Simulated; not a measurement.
Species: the neodymium ion Nd3+. Configuration: [Xe] 4f3 (the NIST ground configuration). Calculated with a radial shooting solver on a logarithmic mesh with Libxc functionals: scalar-relativistic Kohn-Sham, LB94 model potential, spin-polarised, spherical densities, finite nucleus; open shells are filled with parallel spins first (spin-orbit coupling, left out, can overturn this in heavy ions); Fermi nuclear charge, rms radius 4.9123 fm.

Unscreened Slater integrals over Kohn-Sham orbitals (cm^-1). They are taken over the spin-up orbitals.

F0(4f,4f): 216580
F2(4f,4f): 102280
F4(4f,4f): 64028
F6(4f,4f): 46021
F0(4f,5p): 143320
F2(4f,5p): 51784
G2(4f,5p): 27817
G4(4f,5p): 21464
F0(4f,5s): 159450
G3(4f,5s): 32007
F0(4f,4d): 243580
F2(4f,4d): 116150
F4(4f,4d): 73965
G1(4f,4d): 137290
G3(4f,4d): 85794
G5(4f,4d): 60543
F0(5p,5p): 120590
F2(5p,5p): 64988
F0(5p,5s): 128420
G1(5p,5s): 85919
F0(5p,4d): 150540
F2(5p,4d): 43445
G1(5p,4d): 12299
G3(5p,4d): 12014
F0(5s,5s): 138550
F0(5s,4d): 169370
G2(5s,4d): 18737
F0(4d,4d): 281290
F2(4d,4d): 143240
F4(4d,4d): 95805

Derived for the open shells (J is the average intra-shell exchange parameter used in DFT+U). 4f: F4/F2 = 0.626, F6/F2 = 0.450, J = (286 F2 + 195 F4 + 250 F6)/6435 = 8274 cm^-1.

The calculation behind this took 0.35 s (wall time) on one thread (processor not recorded).
